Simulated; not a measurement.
Cost and result for the atomization energy of CH6ClNSi2 (`C=N[SiH]([SiH3])Cl`) (11 atoms, 10 bonds).

| atom | x (Å) | y (Å) | z (Å) |
| --- | --- | --- | --- |
| C1 | 1.184 | -1.301 | 1.536 |
| N2 | 1.218 | -0.566 | 0.516 |
| Si3 | 0.054 | -0.446 | -0.751 |
| Si4 | -0.868 | 1.702 | -0.700 |
| Cl5 | -1.495 | -1.815 | -0.546 |
| H6 | 1.991 | -1.251 | 2.275 |
| H7 | 0.378 | -2.016 | 1.747 |
| H8 | 0.751 | -0.772 | -2.017 |
| H9 | -1.887 | 1.826 | -1.775 |
| H10 | -1.516 | 1.913 | 0.621 |
| H11 | 0.189 | 2.726 | -0.904 |

The species carries charge 0 and has multiplicity 1. The structure was optimised at the PBE0-D4/def2-TZVP level. It is one conformer, not always the lowest. Program: an electronic-structure code. All runs use 4 threads of an Arm Neoverse V1 on a shared host. Times are those of one run each, without the atoms' runs, and a repeat can differ threefold. Electronic energies, without spin–orbit coupling; frozen cores. CCSD(T)/CBS adds CCSD(T) − MP2 in def2-TZVPP to the MP2 limit, and its time is that of the two runs behind it. T1 = 0.013. B3LYP takes the VWN-RPA correlation (the form of Gaussian; ORCA's B3LYP/G).

CCSD(T)/CBS is a level of theory with its own doubt, some kJ/mol a heavy atom from the limit and from the frozen cores, so smaller differences don't rank the functionals.

| level | functions | wall time |
| --- | --- | --- |
| PBE-D4/def2-TZVPP (with forces) | 272 | 3 s |
| PBE0-D4/def2-TZVPP | 272 | 3.9 s |
| r2SCAN-D4/def2-TZVPP (with forces) | 272 | 5.5 s |
| B3LYP-D4/def2-TZVPP (with forces) | 272 | 6 s |
| B2PLYP/def2-TZVPP | 272 | 7 s |
| ωB97X-V/def2-TZVPP | 272 | 9.5 s |
| ωB97M-V/def2-TZVPP (with forces) | 272 | 14 s |
| MP2/def2-QZVPP | 504 | 26 s |
| CCSD(T)/def2-TZVPP | 272 | 2.7 min |
| CCSD(T)/CBS(def2) | – | 3.1 min |

Q: What atomization energy does each give, and how far from CCSD(T)/CBS? (Estimate.)

A: The calculation gave: 
| level | atomization (kJ/mol) | difference from CCSD(T)/CBS | per bond |
| --- | --- | --- | --- |
| PBE-D4/def2-TZVPP (with forces) | 3758.9 | 45.0 | 4.5 |
| PBE0-D4/def2-TZVPP | 3703.1 | -10.8 | -1.1 |
| r2SCAN-D4/def2-TZVPP (with forces) | 3713.8 | -0.1 | 0.0 |
| B3LYP-D4/def2-TZVPP (with forces) | 3718.9 | 5.0 | 0.5 |
| B2PLYP/def2-TZVPP | 3664.3 | -49.6 | -5.0 |
| ωB97X-V/def2-TZVPP | 3743.6 | 29.7 | 3.0 |
| ωB97M-V/def2-TZVPP (with forces) | 3726.3 | 12.4 | 1.2 |
| MP2/def2-QZVPP | 3702.5 | -11.4 | -1.1 |
| CCSD(T)/def2-TZVPP | 3600.6 | -113.3 | -11.3 |
| CCSD(T)/CBS(def2) | 3713.9 | 0.0 | 0.0 |

From PBE to PBE0 (25 % exact exchange), in def2-TZVPP and without D4, the atomization energy moves by −51.7 kJ/mol: exact exchange takes away binding that semilocal exchange gives to molecules. In def2-TZVPP, CCSD(T) changes the Hartree–Fock value by +910.0 kJ/mol (the triples alone add +57.2 kJ/mol) and MP2 changes it by +944.3 kJ/mol; breaking electron pairs costs correlation energy, which Hartree–Fock lacks. The D4 term adds +46.9 kJ/mol with B3LYP and +24.9 kJ/mol with PBE0; it sums over pairs of atoms, weighted by their polarisabilities, and B3LYP, whose exchange is more repulsive, gets the larger term.
